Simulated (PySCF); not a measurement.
At⁶⁶⁺: ionisation energy

At⁶⁶⁺ [Ar] 3d1 [3d3/2^1, M_J = 3/2] → At⁶⁷⁺ [Ar], as a difference of total energies. Computed with PySCF 2.14 in an even-tempered Gaussian basis (15 s from 23 bohr⁻², ratio 2.8; 13 p from 29 bohr⁻², ratio 2.8; 8 d from 29 bohr⁻², ratio 2.8; 3 f from 90 bohr⁻², ratio 3), with the two-component X2C-1e Hamiltonian. Correlated levels: [Ne] frozen; the 72 highest virtual spinors dropped. "Screened" scales the spin-orbit matrix elements by Boettger's factors to mimic the two-electron term; Breit and QED terms are absent.

```tsv
method	ionisation energy (eV)
GHF (spin-free)	7488.7
GMP2 (spin-free)	7488.3
GHF (screened spin-orbit)	7577.2
GMP2 (screened spin-orbit)	7576.8
```

Breit and QED terms and the two-electron picture change are absent.

The spin-free rows lack the spin-orbit shift.

For comparison: 7570 ± 40 eV (theoretical estimate listed by NIST; NIST Atomic Spectra Database, ionization energies).
